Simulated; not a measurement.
Consider the redistribution: `[SiH3][SbH2]` + `O[B]([AlH2])CCl` → `ClC[SiH2][SbH2]` + `O[BH][AlH2]`.

Calculated with an electronic-structure code (gas phase, PBE0-D4/def2-TZVP geometries, no zero-point term in ΔE). CCSD(T)/CBS is the MP2 limit (def2-TZVPP, def2-QZVPP) plus CCSD(T) − MP2 in def2-TZVPP, frozen cores. def2 core potentials past Kr. For Sb outer-core shells are correlated without core-valence functions, which leaves a few kJ/mol of doubt a bond. One conformer a species, not always the lowest. Close contacts that the SMILES don't draw, and that count in the energies: Cl···Al 2.60 Å in `O[B]([AlH2])CCl`.

```json
{"species": "`[SiH3][SbH2]`", "CCSD(T)/CBS(def2) energy (Eh)": "-532.08095"}
{"species": "`O[B]([AlH2])CCl`", "CCSD(T)/CBS(def2) energy (Eh)": "-842.84825"}
{"species": "`ClC[SiH2][SbH2]`", "CCSD(T)/CBS(def2) energy (Eh)": "-1030.52763"}
{"species": "`O[BH][AlH2]`", "CCSD(T)/CBS(def2) energy (Eh)": "-344.38728"}
```

Problem. Work out ΔE.

Solution. ΔE = (-1030.52763) + (-344.38728) − (-532.08095) − (-842.84825) = 0.01429 Eh = +37.5 kJ/mol.

Largest T1 diagnostic among the species: 0.014.

In def2-TZVPP, CCSD(T) changes the Hartree–Fock value by +7.1 kJ/mol (the triples alone add +2.0 kJ/mol) and MP2 changes it by +4.4 kJ/mol.

Wall-clock times of runs on species here (7 to 10 atoms): PBE0-D4/def2-TZVPP single point (4 runs), 0.7 to 4.1 s each on 2 to 4 threads; PBE0-D4/def2-TZVP vibrational analysis (2 runs), 17 to 92 s each on 2 threads. They ran on various AMD EPYC, Arm Neoverse and Intel Xeon processors (where recorded). Some hosts were shared, and the program was a development build.
